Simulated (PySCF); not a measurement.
Positional isomers: norbornane formyl+boryl. Gas-phase values, no solvent. One relaxed conformer stands for each flexible species; it need not be the lowest. Strings in code marks are SMILES.

The T1 excitation (TDA) from two functionals at the same geometries (PBE0-D4/def2-SVP), both in PySCF: PBE-D3(BJ)/def2-TZVP and PBE0-D4/def2-TZVP. Excitations are Tamm–Dancoff values on a coarser integration grid. The basis has no diffuse functions, so Rydberg states are missing or too high.

```
species                                 PBE-D3(BJ)/def2-TZVP (eV)  PBE0-D4/def2-TZVP (eV)
--------------------------------------  -------------------------  ----------------------
`C1[C@H]2CC[C@H]([C@@]2(C=O)B)C1`                            2.80                    3.51
`[C@H]12CC[C@@H](C2)[C@](C1)(B)C=O`                          3.16                    3.79
`B[C@]12CC[C@](C=O)(CC1)C2`                                  3.06                    3.56
`B[C@@]12CC[C@@H](C[C@@H]1C=O)C2`                            3.33                    3.70
`C([C@H]1[C@H]2CC[C@H](C2)[C@H]1B)=O`                        3.31                    3.64
`B[C@@H]1[C@H]2CC[C@]1(C=O)CC2`                              3.05                    3.62
`[C@H]1(C=O)C[C@H]2CC[C@@H]1[C@@H]2B`                        3.16                    3.65
`B[C@@H]1C[C@@]2(C=O)CC[C@@H]1C2`                            3.20                    3.64
`B[C@@H]1C[C@H]2C[C@@H]1[C@H](C=O)C2`                        3.16                    3.66
`[C@H]12CC[C@@H]([C@H](B)C2)[C@H]1C=O`                       3.59                    3.75
```

Over these rows, drawn at random from the members with no instability flagged (it was tested for open shells, ions and some series alone), PBE minus PBE0-D4: mean -0.47 eV, from -0.72 eV to -0.16 eV.
